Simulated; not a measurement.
The same substitution along the group O, S, Se.

Computed with an electronic-structure code on PBE0-D4/def2-TZVP structures; ΔE is electronic, products minus reactants. CBS: MP2 limit from def2 TZ/QZ plus the TZ coupled-cluster correction, frozen cores. For Ga, Se outer-core shells are correlated without core-valence functions, which leaves a few kJ/mol of doubt a bond. Scalar relativity is left out up to krypton. One conformer a species, not always the lowest.

Order these by ΔE at CCSD(T)/CBS, lowest first. (Best estimate.)
A. `C[O][Ga]([F])[F]` + `C[NH][AlH][Cl]` → `C[N](C)[AlH][Cl]` + `[OH][Ga]([F])[F]`
B. `C[Se][Ga]([F])[F]` + `C[NH][AlH][Cl]` → `C[N](C)[AlH][Cl]` + `[F][Ga]([F])[SeH]`
C. `C[S][Ga]([F])[F]` + `C[NH][AlH][Cl]` → `C[N](C)[AlH][Cl]` + `[F][Ga]([F])[SH]`

A (-34.0 kJ/mol), C (+14.2 kJ/mol), B (+23.5 kJ/mol).

Largest T1 diagnostic: 0.015, for `[OH][Ga]([F])[F]`.

Wall-clock times of runs on species here: PBE0-D4/def2-TZVP vibrational analysis (8 runs), 33 s to 5.2 min each. They ran on 2 to 4 threads of various AMD EPYC and Arm Neoverse processors (where recorded). Some shared hosts; development build.
